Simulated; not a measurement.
Cost and result up the ladder for W(CMe)(NH2)3 (C₂H₉N₃W) (15 atoms). Total charge 0; singlet. Geometry: r2SCAN-D4/def2-SVP.

Cartesian coordinates in Å:
```
W -0.4339 0.0783 -0.5884
C 0.6034 -0.1089 0.8183
C 1.4733 -0.2659 1.9978
H 0.9173 -0.0937 2.9365
H 1.9038 -1.2817 2.0509
H 2.3154 0.4486 1.9775
N 0.8148 -0.2089 -2.0864
H 0.5107 -0.1638 -3.0603
H 1.8090 -0.4139 -2.0541
N -1.1030 1.9217 -0.3888
H -1.7454 2.3400 -1.0635
H -0.8993 2.5955 0.3434
N -1.7773 -1.3401 -0.3255
H -2.5367 -1.4958 -0.9904
H -1.8521 -2.0113 0.4330
```

Hardware A = 2 threads of AMD EPYC 7R13 on a shared host; B = 2 threads of AMD EPYC 7R13 on a shared host and a share (18 GiB) of an NVIDIA H100 80GB HBM3. Times are rough, and most runs start from the orbitals of an earlier one. No level here is sound enough to serve as a yardstick. Binding counts from free atoms at the same level (W quintet, C triplet, H doublet, N quartet; other spins of the atoms weren't run), without zero-point energy or a counterpoise term.

In the def2 sets W takes a core potential; there is no spin–orbit coupling.

Run but left out: MP2/def2-TZVP, CCSD(T)/def2-SVP (restricted singlet, unstable towards broken spin symmetry).

| level | functions | wall time | binding energy per atom (eV) | remarks |
| --- | --- | --- | --- | --- |
| LDA (SPW92)/def2-TZVP [A] | 249 | 2.1 s | 4.63 | restricted SCF unstable in HF |
| CAM-B3LYP-D4/def2-TZVPD [B] | 309 | 4.9 s | 4.00 | restricted SCF unstable in HF |
| CAM-B3LYP-D4/def2-TZVP [A] | 249 | 6.5 s | 3.99 | restricted SCF unstable in HF |
| ωB97X-V/def2-TZVP [A] | 249 | 14 s | 3.99 | restricted SCF unstable in HF |
